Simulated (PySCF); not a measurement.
Pr(Cp)F2 at several levels of theory

Computed with PySCF 2.14.0 (density fitting, no spin-orbit coupling) at the geometry relaxed with PBE0:

```xyz
13
Pr(Cp)F2 (singlet in the valence; each metal's 4f electrons, 2 of them, lie in its core potential, out of spins and levels)
Pr   -0.0017   -0.0012   -0.5682
C     1.1672    0.3098    1.9614
C     0.0637    1.2011    1.9422
C    -1.1285    0.4293    1.9617
C    -0.7624   -0.9331    1.9522
C     0.6602   -1.0075    1.9491
H     2.2210    0.5913    1.9771
H     0.1211    2.2908    1.9875
H    -2.1472    0.8194    1.9809
H    -1.4501   -1.7802    1.9847
H     1.2555   -1.9219    1.9835
F     1.7758    0.0018   -1.6955
F    -1.7745    0.0004   -1.7028
```

| level | basis | state | HOMO (eV) | gap (eV) | charge on Pr1 (e) | population of f-type functions on Pr1 (polarisation alone where 4f lies in the core) | dipole about the centre of mass (D) | largest force component (eV/Å) |
| --- | --- | --- | --- | --- | --- | --- | --- | --- |
| PBE0 | Pr lcecp-1-SVP with ECP48, C def2-SVP, H def2-SVP, F def2-SVP | singlet | -6.94 | 5.10 | 1.23 | 0.10 | 1.68 | 0.01 |
| BLYP | the same | singlet | -5.60 | 3.06 | 0.97 | 0.10 | 1.49 | 0.55 |
| PBE0 | Pr lcecp-1-TZVP with ECP48, C def2-TZVP, H def2-TZVP, F def2-TZVP | singlet | -6.91 | 5.09 | 1.58 | 0.13 | 1.85 | 0.33 |

In the lcecp rows the 4f levels are missing from HOMO and gap, and the state counts the valence alone.

Charges are Mulliken's, which hang on the basis. The relaxation used the grid (50, 194), these runs (75, 302) or, all-electron (x2c bases, spin-free X2C Hamiltonian), (99, 590).

Q: What does revPBE with Pr lcecp-1-SVP with ECP48, C def2-SVP, H def2-SVP, F def2-SVP give here?

A: state singlet, HOMO (eV) -5.77, gap (eV) 3.34, charge on Pr1 (e) 1.06, population of f-type functions on Pr1 (polarisation alone where 4f lies in the core) 0.10, dipole about the centre of mass (D) 1.45, largest force component (eV/Å) 0.49. Time: 18 s on 4 threads of Intel(R) Xeon(R) Processor @ 2.70GHz, on a shared host, from an already converged density.

In the first row's basis the gap widens with exact exchange: 3.1 to 3.3 eV for BLYP, revPBE (none); 5.1 eV for PBE0 (a fixed share).

No frequency check is given that shows the relaxed geometry to be a minimum. An lcecp potential fixes the number of 4f electrons, so in runs with it no electron can move into or out of that shell.
